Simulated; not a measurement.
Values are calculated unless marked as measured or tabulated.
Species: the neptunium ion Np70+. Configuration: [Ar] 3d4 4d1 (not the ground configuration).

Code: a radial shooting solver on a logarithmic mesh with Libxc functionals. Model: non-relativistic Kohn-Sham, TPSS, spin-polarised, spherical densities, point nucleus; open shells are filled with parallel spins first (spin-orbit coupling, left out, can overturn this in heavy ions); meta-GGA in the generalised Kohn-Sham scheme; relativity is left out, which matters for an element this heavy.

Energy parts (eV):
total: -571820.10
kinetic: 571788.30
electron-nucleus: -1203689.96
Hartree: 66659.90
exchange-correlation: -6578.35

Orbitals (lengths in bohr, moments of r in powers of bohr):
\begin{tabular}{lrrrr}
orbital & occ. & eigenvalue (eV) & <r> & <r^4> \\ \hline
1s up & 1 & -108112.9 & 0.01625 & 3.133e-07 \\
1s down & 1 & -108112.9 & 0.01625 & 3.133e-07 \\
2s up & 1 & -23044.64 & 0.06758 & 0.00004738 \\
2s down & 1 & -23012.73 & 0.06752 & 0.00004725 \\
2p up & 3 & -22506.93 & 0.05699 & 0.00002929 \\
2p down & 3 & -22483.54 & 0.05693 & 0.00002917 \\
3s up & 1 & -9117.420 & 0.1608 & 0.001251 \\
3s down & 1 & -9088.861 & 0.1610 & 0.001256 \\
3p up & 3 & -8888.716 & 0.1516 & 0.001056 \\
3p down & 3 & -8856.293 & 0.1519 & 0.001062 \\
3d up & 4 & -8507.117 & 0.1302 & 0.0006297 \\
3d down & 0 & -8463.205 & 0.1305 & 0.0006360 \\
4d up & 1 & -4559.768 & 0.2742 & 0.01060 \\
4d down & 0 & -4538.955 & 0.2748 & 0.01068 \\
\end{tabular}

The highest occupied level is 4d up at -4559.8 eV. The configuration is held as typed, so some empty levels lie below it. Spin moment in Bohr magnetons: 5. The spin density at the nucleus is -32.22 e/bohr^3 (1s -1.25, 2s -71.40, 3s 40.43). The density falls to 0.001 e/bohr^3 at r = 0.68 bohr. Summed over all electrons, <r^2> = 0.4169 bohr^2, which gives a Langevin (diamagnetic) susceptibility term of -0.33 x 10^-6 cm^3/mol. Virial ratio -V/T = 2.00006. The electron density at the nucleus is 5.788e+05 e/bohr^3.

Time and hardware: the calculation behind this needed 0.14 s of wall time on one thread (processor not recorded).
